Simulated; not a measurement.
Intended: BF, singlet, geometry from GFN2-xTB, the program with HF/cc-pVDZ.

Input for the program:
Input:
```yaml
crystal:
  periodic: [false, false, false]
  atoms:
    - {symbol: B, position: [-0.00000000, -0.00000000, -0.79987693]}
    - {symbol: F, position_ang: [0.00000000, 0.00000000, 0.44437607]}
basis:
  gaussian:
    orbitals: cc-pVDZ
hamiltonian:
  xc: hf
```

It wrote (shortened):

```
Error: invalid value for `crystal.atoms`: an atom of a molecule in open space has symbol and position_ang alone
```

Task: Why isn't this the intended calculation, and what should change?

Result: position was typed without its unit. The program stops before any SCF cycle: `Error: invalid value for 'crystal.atoms': an atom of a molecule in open space has symbol and position_ang alone`. Mend: position_ang.
```diff
   atoms:
-    - {symbol: B, position: [-0.00000000, -0.00000000, -0.79987693]}
+    - {symbol: B, position_ang: [-0.00000000, -0.00000000, -0.79987693]}
```
The mended run converges to -124.10682 Eh.
